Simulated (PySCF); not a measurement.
# C2H10AlNO2Si: core ionisation energies

(OMe)2Al-NH-SiH3, C2H10AlNO2Si.
Cartesian coordinates in Å at the PBE0-D3(BJ)/def2-SVP level; atoms count from 1:
```xyz
17
C2H10AlNO2Si angstrom
Al    -0.058    0.496    0.205
O     -1.055   -0.831   -0.059
C     -1.200   -2.138   -0.486
O     -0.715    1.882    0.917
C     -1.967    2.290    1.358
N      1.672    0.582   -0.206
Si     2.744   -0.580   -0.919
H     -2.092   -2.240   -1.130
H     -0.330   -2.501   -1.064
H     -1.334   -2.824    0.370
H     -2.734    1.499    1.268
H     -1.926    2.594    2.419
H     -2.320    3.164    0.782
H      2.105    1.475    0.026
H      3.307   -0.127   -2.232
H      1.963   -1.832   -1.152
H      3.911   -0.907   -0.037
```

Method: delta-SCF UKS SCAN, pcX-2 on the ionised atom, pcseg-1 elsewhere, spin-free X2C in PySCF 2.14.0. These are vertical core ionisation energies against the vacuum level, from separate self-consistent calculations with and without the core hole.

Question: List the computed XPS lines with their assignment.

Answer: 
```json
{"atom(s)": "Si7", "environment": "silicon bonded to N and 3 H", "level": "Si 1s", "binding energy (eV)": "1846.78", "2p1/2 (eV)": "–", "count": "1"}
{"atom(s)": "Al1", "environment": "aluminium bonded to N and 2 O", "level": "Al 1s", "binding energy (eV)": "1567.02", "2p1/2 (eV)": "–", "count": "1"}
{"atom(s)": "O2", "environment": "oxygen bonded to Al and C", "level": "O 1s", "binding energy (eV)": "537.54", "2p1/2 (eV)": "–", "count": "1"}
{"atom(s)": "N6", "environment": "nitrogen bonded to Al, Si and H", "level": "N 1s", "binding energy (eV)": "403.87", "2p1/2 (eV)": "–", "count": "1"}
{"atom(s)": "C3", "environment": "carbon bonded to O and 3 H", "level": "C 1s", "binding energy (eV)": "292.26", "2p1/2 (eV)": "–", "count": "1"}
{"atom(s)": "Si7", "environment": "silicon bonded to N and 3 H", "level": "Si 2p3/2", "binding energy (eV)": "106.91", "2p1/2 (eV)": "107.53", "count": "1"}
```

Question: Which effective nuclear charge Zeff reproduces each element's mean 1s value in the hydrogen-like formula E = 13.606 eV × Zeff²?

Answer: C (Z = 6): mean 292.3 eV, Zeff = 4.63, Z − Zeff = 1.37; N (Z = 7): mean 403.9 eV, Zeff = 5.45, Z − Zeff = 1.55; O (Z = 8): mean 537.5 eV, Zeff = 6.29, Z − Zeff = 1.71; Al (Z = 13): mean 1567.0 eV, Zeff = 10.73, Z − Zeff = 2.27; Si (Z = 14): mean 1846.8 eV, Zeff = 11.65, Z − Zeff = 2.35. Means run over the listed sites, weighted by atom count.

The list is incomplete; no value stands for C 1s of C5 or O 1s of O4. The 2p values add to the ΔSCF energy of one spin-free hole a correction within the shell (spin–orbit coupling, ligand field). 2p1/2 minus 2p3/2 (ligand field included): Si 0.62 eV. Geometry: PBE0-D3(BJ)/def2-SVP, one conformer, isolated molecule.

Time: 2.7 min of wall time; peak memory 0.87 GiB. Hardware: one thread, Intel Xeon at 2.50 GHz (x86_64), shared host with 64 logical CPUs at a one-minute load of 62.
